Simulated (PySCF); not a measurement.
C₂H₉FOSi₂, SMILES C[Si@H](O)[C@H](F)[SiH3]. Heavy atoms are numbered as in [CH3:1][Si@H:2]([OH:3])[C@H:4]([F:5])[SiH3:6]. Hydrogens are named by the atom that carries them.

Coordinates come from a r2SCAN-D4/def2-SVP optimisation. The structure was generated by enumeration; whether it is a known compound was not checked. The values are those of a single conformer.

Calculation: PySCF with PBE/def2-TZVP.

ESP charges are fitted to the potential on shells at 1.4 to 2.0 van der Waals radii. Atomic charges (e), one atom of each kind:

```tsv
atom	ESP fit	Mulliken	IAO	meta-Löwdin	Löwdin
C1 (CH3)	-0.68	-0.49	-0.76	-0.62	-0.45
Si2 (SiH)	0.65	0.37	1.12	0.96	0.12
O3 (OH)	-0.70	-0.48	-0.77	-0.73	-0.10
C4 (CH)	0.02	0.01	-0.38	-0.26	-0.52
F5	-0.20	-0.21	-0.32	-0.31	0.09
Si6 (SiH3)	0.03	0.09	0.55	0.42	0.24
H on C1	0.17	0.13	0.16	0.13	0.13
H on Si2	-0.15	-0.06	-0.16	-0.13	-0.03
H on O3	0.44	0.30	0.36	0.35	0.17
H on C4	0.12	0.10	0.17	0.14	0.15
H on Si6	-0.03	-0.02	-0.10	-0.07	-0.03
```

Computed Mayer and Wiberg (Löwdin basis) orders of the bonds:
| bond | Mayer | Wiberg |
|---|---|---|
| C1–Si2 | 1.00 | 1.21 |
| Si2–O3 | 1.23 | 1.66 |
| Si2–C4 | 0.94 | 1.06 |
| C4–F5 | 0.94 | 1.55 |
| C4–Si6 | 0.98 | 1.16 |
